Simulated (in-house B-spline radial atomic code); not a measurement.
RPA and G0W0 for Ds⁵⁺, [Rn] 5f14 6d5, highest spin, as one setting changes: the share of exact exchange in the PBE hybrid start. A dash marks a level of low quasi-particle weight. Computed with a B-spline radial code for spherical atoms: all electrons, scalar-relativistic (spin-free one-electron X2C), finite nucleus, each spin shell either full or empty, empty states to l = 9 with an (l + 1/2)⁻⁴ tail; G0W0 by contour deformation at full frequency.

Without the two-electron picture change, the correlation of inner shells comes somewhat too large for so heavy an element.

| share of exact exchange in the PBE hybrid start | mean-field level (eV) | G0W0 level (eV) | RPA correlation (Eh) |
| --- | --- | --- | --- |
| 0 | -62.65 | - | -10.327 |
| 0.1 | -63.41 | - | -10.267 |
| 0.2 | -64.17 | 6d up -69.67 | -10.209 |
| 0.3 | -64.94 | 6d up -69.80 | -10.153 |
| 0.4 | ? | ? | ? |
| 0.5 | -66.48 | 6d up -69.86 | -10.043 |
| 0.6 | -67.26 | 6d up -69.86 | -9.9899 |
| 0.7 | -68.05 | 6d up -69.85 | -9.9378 |
| 0.8 | -68.83 | 6d up -69.84 | -9.8866 |
| 0.9 | ? | ? | ? |
| 1 | -70.42 | 6d up -69.81 | -9.7871 |

Q: What belongs in the row for 0.4?

A: mean-field level (eV): -65.71; G0W0 level (eV): 6d up -69.84; RPA correlation (Eh): -10.097.

Q: What belongs in the row for 0.9?

A: mean-field level (eV): -69.63; G0W0 level (eV): 6d up -69.82; RPA correlation (Eh): -9.8364.

Q: At what share of exact exchange does G0W0 leave the highest level unchanged?

A: Near 0.92, where the shift changes sign (-0.200 eV at 0.9, +0.615 eV at 1).

Time and hardware: 9 timed runs behind this took 22 to 25 s of wall time each (median 23 s), on one thread (processor not recorded).
